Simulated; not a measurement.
```yaml
crystal:
  periodic: [false, false, false]
  atoms:
    - {symbol: Ga, position_ang: [-1.213729, -2.689857, -0.443921]}
    - {symbol: Ga, position_ang: [0.404086, 2.793007, 0.233288]}
    - {symbol: Ga, position_ang: [-1.105668, 0.135590, 0.217517]}
    - {symbol: Ga, position_ang: [1.948595, 0.545471, -0.521522]}
    - {symbol: As, position_ang: [-1.803552, 2.416104, 0.702076]}
    - {symbol: As, position_ang: [1.071196, -1.292308, 0.801887]}
    - {symbol: As, position_ang: [0.971678, -3.477887, -0.224831]}
    - {symbol: As, position_ang: [-2.981722, -1.192179, -0.479556]}
    - {symbol: As, position_ang: [2.709107, 2.762058, -0.284938]}
basis:
  gaussian: {orbitals: def2-SVP}
magnetization: {spin_polarized: true, initial_magnetization: 1}
hamiltonian: {xc: pbe0, dispersion: d4}
scf: {omitted_lower_state_checks: [starts]}
output: {orbitals: {seedname: orbitals}}
```

```sh
$ dft run in.yaml --threads 4 --pin off --events-out ev --progress --plain --max-ram 6963MiB
```

Q: Does this run fit into the memory that it is given?

A: No. It has 288 basis functions, and the program plans for 8 GiB where 7 GiB are given.

Timing: the PBE0-D4/def2-SVP single point behind this (9 atoms in its input) lasted 12 s of wall time on 4 threads of Intel Xeon at 2.5 GHz. The host was shared with other jobs. The program was a development build.
